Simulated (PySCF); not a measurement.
sulfur atom (S), triplet. Base run: MP2/cc-pVTZ (PySCF).

PySCF was given this input:
```python
from pyscf import gto, scf, mp

mol = gto.M(
    atom='''
S     0.000000    0.000000    0.000000
''',
    basis='cc-pvtz',
    charge=0,
    spin=2,
    verbose=4,
)

mf = scf.UHF(mol)
mf.kernel()

pt = mp.MP2(mf)
pt.kernel()
print('E(MP2) = %.10f' % pt.e_tot)
```

The base run was repeated with changes; each row names its change, and settings that it needs were set with it.

| change | ΔE vs base (eV) | SCF-reference <S^2> | SCF cycles |
|---|---|---|---|
| base | 0.00 | 2.012 | 8 |
| charge = 1; multiplicity = 4 | 9.96 | 3.751 | 7 |
| charge = 2; multiplicity = 3 | 33.29 | 2.011 | 8 |
| charge = -1; multiplicity = 2 | -1.50 | 0.760 | 8 |
| charge = 0; multiplicity = 7 | 35.71 | 12.000 | 7 |
| charge = 0; multiplicity = 5 | 12.80 | 6.001 | 7 |
| charge = 0; multiplicity = 1 | 1.82 | 0.000 | 7 |
| charge = 1; multiplicity = 2 | … | … | 8 |

Task: Some entries are withheld; supply them.

Result: 
- charge = 1; multiplicity = 2, ΔE vs base (eV): 12.70
- charge = 1; multiplicity = 2, SCF-reference <S^2>: 0.761

Open shells are given as the SCF converged; they aren't shown to be the lowest states, and a large step between rows can be another state.

All states are at the same geometry, so the differences are vertical. Another spin state of an ion may lie lower. Anions depend strongly on diffuse functions, and one that lies above the neutral species isn't bound at this level. The neutral quintet and septet put electrons beyond the 3p shell, in orbitals that cc-pVTZ lacks the diffuse functions to describe, so their energies are much too high and reflect the basis. The singlet uses a closed-shell RHF reference, which is not a pure ¹D state. A row whose <S^2> is well above S(S+1) is a mixture of spin states.
